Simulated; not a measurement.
Reaction (formal exchange of groups at the Si–Se bond): `P[SiH2][SeH]` + `CCl` → `P[SiH2]CCl` + H₂Se

Isolated molecules relaxed with PBE0-D4/def2-TZVP; ΔE leaves out vibrations. CCSD(T)/CBS is the MP2 limit (def2-TZVPP, def2-QZVPP) plus CCSD(T) − MP2 in def2-TZVPP, frozen cores. This one scheme is used for every species. Functionals use def2-TZVPP. For Se outer-core shells are correlated without core-valence functions, which leaves a few kJ/mol of doubt a bond. Scalar relativity is left out up to krypton. One conformer a species, not always the lowest.

```csv
level,ΔE (kJ/mol)
PBE-D4,70.7
r2SCAN-D4,71.8
r2SCAN0-D4,73.6
CAM-B3LYP-D4,66.2
B2PLYP,71.5
r2SCANh,73.4
r2SCAN0,74.5
CCSD(T)/def2-SVP,59.9
```

(1) What does CCSD(T)/CBS give? (Estimate.)

Largest T1 diagnostic among the species: 0.012.

## Answers

(1) Computed: +71.2 kJ/mol. The listed levels differ from it by -0.5, 0.6, 2.4, -5.0, 0.3, 2.2, 3.3, -11.3 kJ/mol.

In def2-TZVPP, CCSD(T) changes the Hartree–Fock value by −10.0 kJ/mol (the triples alone add −0.9 kJ/mol) and MP2 changes it by −5.7 kJ/mol. Leaving LDA and LC-ωPBE aside and taking each functional with its dispersion term where it has one, the values, not all of them listed here, spread over 7.9 kJ/mol, from CAM-B3LYP-D4 to PBE-QIDH. LDA lies −8.7 kJ/mol from PBE without D4.

CCSD(T)/CBS has its own doubt, a few kJ/mol and more with outer-core shells, so smaller differences from it don't rank the levels.

Wall times of runs on species here (3 to 10 atoms): CCSD(T)/def2-SVP single point (4 runs), 0.45 to 4.1 s each; LC-wPBE/def2-TZVPP single point (3 runs), 0.72 to 4.2 s each; PBE0-D4/def2-TZVP relaxation (4 runs), 3.7 to 44 s each; PBE0-D4/def2-TZVP vibrational analysis (4 runs), 4.5 s to 3.4 min each. They ran on 2 threads of AMD EPYC 7R13 or Arm Neoverse V1 (where recorded). Some hosts were shared, and the program was a development build.
